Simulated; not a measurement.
Start from `BOC[SiH3]` and change one atom or group to get `C#COC[SiH3]`.

PBE0-D4/def2-TZVP geometries, multiplicity 1. Each molecule was computed in one conformer, which needn't be the lowest.

```
                               property  `BOC[SiH3]`
     LUMO energy (PBE0/def2-TZVPP) / eV        -0.48
  HOMO–LUMO gap (B3LYP/def2-TZVPP) / eV         7.60
   HOMO–LUMO gap (PBE0/def2-TZVPP) / eV         8.06
HOMO–LUMO gap (ωB97M-V/def2-TZVPP) / eV        12.19
      HOMO energy (PBE/def2-TZVPP) / eV        -7.19
    HOMO energy (B3LYP/def2-TZVPP) / eV        -8.32
```

Give the same properties after the change, and the shifts. (Estimate.)

Computed: 
```csv
property,`C#COC[SiH3]`,shift
LUMO energy (PBE0/def2-TZVPP) / eV,0.36,0.84
HOMO–LUMO gap (B3LYP/def2-TZVPP) / eV,6.88,-0.72
HOMO–LUMO gap (PBE0/def2-TZVPP) / eV,7.35,-0.71
HOMO–LUMO gap (ωB97M-V/def2-TZVPP) / eV,11.15,-1.04
HOMO energy (PBE/def2-TZVPP) / eV,-5.73,1.46
HOMO energy (B3LYP/def2-TZVPP) / eV,-6.77,1.55
```

With PBE0 the HOMO rises by 1.53 eV and the LUMO rises by 0.84 eV, so the gap narrows by about 0.69 eV. PBE moves the HOMO by 1.46 eV and ωB97M-V by 1.58 eV.

B3LYP here is the variant with VWN-RPA as its local correlation; programs differ in this.

Positive LUMOs are unbound, so they and the gaps depend on the basis.

Wall-clock times of runs on species here (11 atoms): PBE0-D4/def2-TZVPP single point (2 runs), 2.8 to 3.6 s each; PBE0-D4/def2-TZVP vibrational analysis (2 runs), 2.4 to 2.8 min each. They ran on 2 to 4 threads of Arm Neoverse V1 or Arm Neoverse V2. The hosts were shared, so the times are rough. The program was a development build.
